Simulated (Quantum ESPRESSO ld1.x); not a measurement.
Task: These are the eigenvalues of the occupied orbitals of an atom or ion with whole-number occupations (eV). Calculated with ld1.x of Quantum ESPRESSO 7.5: scalar-relativistic Kohn-Sham, LDA (Slater exchange, Perdew-Wang correlation), spin-polarised, spherical densities, point nucleus.

1s down: -128900
1s up: -128900
2s up: -24512.0
2s down: -24512.0
2p up: -20028.8
2p down: -20028.7
3s up: -6282.12
3s down: -6281.47
3p up: -5051.58
3p down: -5050.90
3d up: -4058.59
3d down: -4058.04
4s up: -1648.71
4s down: -1648.23
4p up: -1247.79
4p down: -1247.34
4d up: -870.540
4d down: -870.045
4f up: -479.238
4f down: -478.547
5s up: -383.882
5s down: -381.737
5p up: -257.210
5p down: -254.521
5d up: -131.278
5d down: -128.124
6s up: -68.0475
6s down: -65.0634
6p up: -38.3049
6p down: -36.0827
5f up: -18.2427
5f down: -15.2117

Which element is it, and in what charge state? The configuration may be excited. Open shells, if any, are filled with parallel spins first.

Result: Z = 96, curium, charge +2: Cm2+ in [Rn] 5f8. The list shows which subshells hold electrons but not how many an open one holds; the 1s level, -4737 hartree, gives Z - s = 97.3 by -(Z - s)^2/2, which with screening and relativity narrows Z to a few neighbours, and the depths of the outer levels then fix element, charge and occupations together.

Run time: the calculation behind this needed 1.1 s on one thread (processor not recorded).
